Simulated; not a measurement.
`BN(C)[SiH2][SiH3]` + silanol → `[SiH3]O[SiH2][SiH3]` + `BNC` at 500 K and 1 bar (ligand exchange at the Si–N bond).

Isolated molecules relaxed with PBE0-D4/def2-TZVP; ΔE leaves out vibrations. CCSD(T)/CBS is the MP2 limit (def2-TZVPP, def2-QZVPP) plus CCSD(T) − MP2 in def2-TZVPP, frozen cores. One conformer a species, not always the lowest.

```tsv
species	CCSD(T)/CBS energy (Eh)	H − E (kJ/mol)	S (J/(mol·K))
`BN(C)[SiH2][SiH3]`	-701.75815	345.1	462.9
`O[SiH3]`	-366.69042	127.4	292.9
`[SiH3]O[SiH2][SiH3]`	-947.28799	243.7	472.4
`BNC`	-121.18426	231.8	309.7
```

H − E and S are ideal-gas, rigid-rotor, harmonic terms from PBE0-D4/def2-TZVP, for one conformer and one mirror image of each species. 1 Eh = 2625.50 kJ/mol, R = 8.31446 J/(mol·K).

Question: By hand: ΔE, ΔH, ΔS and ΔG.

Answer: ΔE = (-947.28799) + (-121.18426) − (-701.75815) − (-366.69042) = -0.02368 Eh = -62.2 kJ/mol. Δ(H − E) = 243.7 + 231.8 − 345.1 − 127.4 = 3.0, so ΔH = -59.2 kJ/mol. ΔS = 472.4 + 309.7 − 462.9 − 292.9 = 26.3 J/(mol·K). ΔG = -59.2 − 500 × (26.3)/1000 = -72.4 kJ/mol.

Question: By hand: the equilibrium constant, and the temperature at which ΔG would vanish if ΔH and ΔS stayed fixed.

Answer: log₁₀ K = −ΔG/(RT ln 10) = 7.6. ΔH and −TΔS have one sign here, so there is no such temperature.

ΔH outweighs TΔS. A doubt of 5 kJ/mol in ΔE shifts log₁₀ K by 0.5 here. Other conformers and mirror images would add mixing entropy, several J/(mol·K) or more a flexible species. Modes under 60 cm⁻¹, often nearly free rotors, make the harmonic entropy too high. These are equilibria of isolated gas molecules and say nothing of rates. Largest T1 diagnostic: 0.013 (customary marks: 0.02 for closed shells, 0.045 for open ones).

Wall times of runs on species here (6 to 15 atoms): PBE0-D4/def2-TZVPP single point (4 runs), 0.85 to 4.6 s each; MP2/def2-QZVPP single point (4 runs), 4.3 to 40 s each; PBE0-D4/def2-TZVP relaxation (4 runs), 4.7 s to 3.1 min each; CCSD(T)/def2-TZVPP single point (4 runs), 5.5 s to 18 min each; PBE0-D4/def2-TZVP vibrational analysis (4 runs), 22 s to 4.5 min each. They ran on 2 to 4 threads of Arm Neoverse V1 or Arm Neoverse V2 (where recorded). Some hosts were shared with other jobs. The program was a development build.
